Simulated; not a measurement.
`[F][Zn][CH2]BCl` + `C[O][SnH3]` → `C[O][Zn][F]` + `ClB[CH2][SnH3]`  (redistribution)

Isolated molecules relaxed with PBE0-D4/def2-TZVP; ΔE leaves out vibrations. CBS: MP2 limit from def2 TZ/QZ plus the TZ coupled-cluster correction, frozen cores. DFT in def2-TZVPP. B3LYP here is the variant with VWN-RPA as its local correlation; programs differ in this. def2 core potentials past Kr. For Sn outer-core shells are correlated without core-valence functions, which leaves a few kJ/mol of doubt a bond. Scalar relativity is left out up to krypton. One conformer a species, not always the lowest.

```tsv
level	ΔE (kcal/mol)
r2SCAN-D4	4.0
B3LYP-D4	3.9
B3LYP	4.2
SCS-MP2/def2-TZVPP	2.5
```

(1) What does CCSD(T)/CBS give? (An estimate is asked.)

Largest T1 diagnostic among the species: 0.017.

Answers

(1) Computed: +2.4 kcal/mol. The listed levels differ from it by 1.6, 1.5, 1.8, 0.1 kcal/mol.

CCSD(T)/CBS has its own doubt, a few kJ/mol and more with outer-core shells, so smaller differences from it don't rank the levels.

Wall times of runs on species here (7 to 10 atoms): PBE0-D4/def2-TZVPP single point (4 runs), 2.5 to 9.6 s each; CCSD(T)/def2-TZVPP single point (2 runs), 66 s to 2.5 min each. They ran on 2 to 4 threads of Arm Neoverse V1 (where recorded). Some hosts were shared with other jobs. The program was a development build.
